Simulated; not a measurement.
Ionisation ladder of radium, from Ra XLVII to Ra LIX. Each ion is in the ground configuration listed by NIST, and IE = E(next ion) - E(this ion). Method: scalar-relativistic Kohn-Sham, PBEsol, spin-unpolarised, spherical densities, finite nucleus; Fermi nuclear charge, rms radius 5.7211 fm; computed with a radial shooting solver on a logarithmic mesh with Libxc functionals.

| species | configuration | E (hartree) | IE, Delta-SCF (eV) | -e(HOMO) (eV) | HOMO | <r> HOMO (bohr) | IE, NIST (eV) | kind | error (eV) |
|---|---|---|---|---|---|---|---|---|---|
| Ra XLVII | [Kr] 4d6 | -23531.4089 | 2499.5 | 2466.6 | 4d | 0.332 | 2477 | theory | +22.5 |
| Ra XLVIII | [Kr] 4d5 | -23439.5538 | 2569.0 | 2535.8 | 4d | 0.330 | 2544 | theory | +25.0 |
| Ra XLIX | [Kr] 4d4 | -23345.1456 | 2639.0 | 2605.6 | 4d | 0.328 | 2662 | theory | -23.0 |
| Ra L | [Kr] 4d3 | -23248.1642 | 2709.6 | 2675.9 | 4d | 0.326 | 2731 | theory | -21.4 |
| Ra LI | [Kr] 4d2 | -23148.5896 | 2780.7 | 2746.7 | 4d | 0.324 | 2806 | theory | -25.3 |
| Ra LII | [Kr] 4d1 | -23046.4026 | 2852.2 | 2818.0 | 4d | 0.322 | 2876 | theory | -23.8 |
| Ra LIII | [Kr] | -22941.5844 | 3225.6 | 3192.3 | 4p | 0.324 | 3155 | theory | +70.6 |
| Ra LIV | [Ar] 3d10 4s2 4p5 | -22823.0446 | 3297.1 | 3263.6 | 4p | 0.323 | 3224 | theory | +73.1 |
| Ra LV | [Ar] 3d10 4s2 4p4 | -22701.8785 | 3368.8 | 3335.2 | 4p | 0.321 | 3298 | theory | +70.8 |
| Ra LVI | [Ar] 3d10 4s2 4p3 | -22578.0781 | 3440.6 | 3406.9 | 4p | 0.320 | 3368 | theory | +72.6 |
| Ra LVII | [Ar] 3d10 4s2 4p2 | -22451.6384 | 3512.4 | 3478.8 | 4p | 0.318 | 3682 | theory | -169.6 |
| Ra LVIII | [Ar] 3d10 4s2 4p1 | -22322.5585 | 3584.2 | 3550.5 | 4p | 0.317 | 3762 | theory | -177.8 |
| Ra LIX | [Ar] 3d10 4s2 | -22190.8433 | 3980.4 | 3945.4 | 4s | 0.305 | 3959 | theory | +21.4 |

Reference values: NIST Atomic Spectra Database (exp. = measured, semi-emp. = semi-empirical, theory = theoretical value adopted there). The ionisation energy per charge of the ion left behind rises most, in proportion, at Ra LIII ([Kr]), from 54.851 to 60.861 eV. Spin polarisation and multiplet splitting are left out, so open shells lie too high by an amount that depends on their filling. Spin-orbit splitting is averaged out at the scalar-relativistic level.

Beside tabulated values, note that spin-unpolarised runs miss the spin-polarisation part of the exchange energy of open shells, and scalar-relativistic runs lack spin-orbit coupling.

Cost: 14 timed runs behind this took 0.08 to 3.7 s of wall time each (median 0.095 s), on one thread (processor not recorded).
